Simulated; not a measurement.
Results of a calculation; reference values are marked as such.
Species: Sm IV. Configuration: [Xe] 4f5. Code: a radial shooting solver on a logarithmic mesh with Libxc functionals. Model: Dirac Kohn-Sham, PBE, spin-unpolarised, spherical densities, point nucleus; open shells fill j = l - 1/2 first.

Normalised radial functions P(r) = r R(r) (large component), r in bohr:

| r | 4d3/2 | 4f5/2 |
|---|---|---|
| 0.00192 | 0.0001 | 0.0000 |
| 0.002581 | 0.0002 | 0.0000 |
| 0.003443 | 0.0003 | 0.0000 |
| 0.004592 | 0.0006 | 0.0000 |
| 0.006124 | 0.0014 | 0.0000 |
| 0.008168 | 0.0028 | 0.0000 |
| 0.01089 | 0.0060 | 0.0000 |
| 0.01453 | 0.0125 | 0.0001 |
| 0.01938 | 0.0256 | 0.0003 |
| 0.02606 | 0.0524 | 0.0009 |
| 0.03475 | 0.1014 | 0.0024 |
| 0.04635 | 0.1867 | 0.0062 |
| 0.06182 | 0.3208 | 0.0157 |
| 0.08245 | 0.5018 | 0.0377 |
| 0.11 | 0.6887 | 0.0845 |
| 0.1467 | 0.7795 | 0.1742 |
| 0.1956 | 0.6274 | 0.3251 |
| 0.263 | 0.1194 | 0.5468 |
| 0.3508 | -0.6047 | 0.7921 |
| 0.4679 | -1.2095 | 0.9903 |
| 0.6241 | -1.3524 | 1.0542 |
| 0.8323 | -1.0253 | 0.9565 |
| 1.11 | -0.5428 | 0.7490 |
| 1.481 | -0.1956 | 0.5084 |
| 1.975 | -0.0444 | 0.2918 |
| 2.655 | -0.0052 | 0.1323 |
| 3.541 | -0.0003 | 0.0461 |
| 4.723 | 0.0000 | 0.0105 |
| 6.3 | 0.0000 | 0.0014 |

4d3/2: eigenvalue -162.44 eV, 1 radial node at r = 0.277 bohr, <r> = 0.662 bohr, 90 % of the charge inside 0.995 bohr. 4f5/2: eigenvalue -32.564 eV, 0 radial nodes, <r> = 0.903 bohr, 90 % of the charge inside 1.54 bohr.

Timing: the calculation behind this took 0.19 s of wall time on one thread (processor not recorded).
